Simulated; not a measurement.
Results at the PBE0-D4/def2-TZVP geometry: HOMO–LUMO gap (PBE/def2-TZVPP) 2.39 eV; LUMO energy (B3LYP/def2-TZVPP) -3.36 eV; HOMO energy (B3LYP/def2-TZVPP) -7.38 eV.

Each molecule was computed in one conformer, which needn't be the lowest.

Problem. Which molecule gave them?
A. `B1CN[SiH2]1`
B. `[SiH3]NC(Cl)=[Se]`
C. `B[SiH2]B[SiH2]C`
D. `OC1=CS1`

Solution. C. The others give `OC1=CS1`: 2.71, -0.79, -5.15; `B1CN[SiH2]1`: 2.38, -2.13, -6.41; `[SiH3]NC(Cl)=[Se]`: 2.64, -1.99, -6.11.

B3LYP here is the variant with VWN-RPA as its local correlation; programs differ in this.

Wall times of runs on species here: PBE0-D4/def2-TZVP vibrational analysis (3 runs), 61 s to 2.8 min each. They ran on 2 to 4 threads of Arm Neoverse V1 or Arm Neoverse V2 (where recorded). Some shared hosts; development build.
